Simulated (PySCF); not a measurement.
C₂H₅BrOSi.
Z-matrix (Å and degrees, PBE0-D3(BJ)/def2-SVP geometry), rows numbered from 1:
```
C 
C   1  1.4973
O   2  1.2104  1  123.87
Si  2  1.9336  1  122.86  3   179.87
Br  4  2.2346  2  111.73  1    -1.41
H   1  1.0983  2  110.31  3     2.77
H   1  1.1026  2  109.49  3  -118.76
H   1  1.1025  2  109.97  3   125.15
H   4  1.4878  2  108.28  1  -121.21
H   4  1.4882  2  108.25  1   118.76
```

Lines to be assigned: C 1s: 291.31 (area 1), 293.35 (area 1) eV; O 1s: 538.14 eV; Si 1s: 1847.59 eV; Si 2p3/2: 107.81 eV.

Level of theory: delta-SCF UKS SCAN, pcX-2 on the ionised atom, pcseg-1 elsewhere, spin-free X2C (PySCF). The structure is a single PBE0-D3(BJ)/def2-SVP conformer in the gas phase; no vibrational or solvent corrections.

Task: Order the carbon atoms by C 1s binding energy.

Result: 291.31 eV: C1 (methyl carbon next to a carbonyl); 293.35 eV: C2 (carbonyl carbon). The listed C 1s values span 2.04 eV, from C1 (bonded to C and 3 H) to C2 (bonded to O (double bond), C and Si). Summing the Pauling electronegativity differences to the bonded atoms, each weighted by its formal bond order, gives -1.05 for the lowest site and +1.13 for the highest.

Bonded neighbours of each site: C1: C and 3 H; C2: O (double bond), C and Si; O3: C (double bond); Si4: Br, C and 2 H.

Task: Which effective nuclear charge Zeff reproduces each element's mean 1s value in the hydrogen-like formula E = 13.606 eV × Zeff²?

Result: C (Z = 6): mean 292.3 eV, Zeff = 4.64, Z − Zeff = 1.36; O (Z = 8): mean 538.1 eV, Zeff = 6.29, Z − Zeff = 1.71; Si (Z = 14): mean 1847.6 eV, Zeff = 11.65, Z − Zeff = 2.35. Means run over the listed sites, weighted by atom count.

The unrestricted hole states depart most from a pure doublet (⟨S²⟩ = 0.75; over 0.85 named) for C 1s of C2 (0.86), which makes this value less certain. The 2p values aren't plain energy differences: one relaxed spin-free 2p hole is combined with a matrix within the shell (ground-state 2p orbital-energy differences and spin–orbit coupling). 2p3/2, the mean of its two sublevels, lies a third of the splitting below the shell's mean and 2p1/2 two thirds above it; the statistical areas are 2:1. 2p1/2 minus 2p3/2 (ligand field included): Si 0.63 eV. No level of bromine is listed.

Hardware: an Intel Xeon at 2.50 GHz with one thread, no GPU (shared host). Cost: 74 s of wall time, 0.52 GiB resident at most.
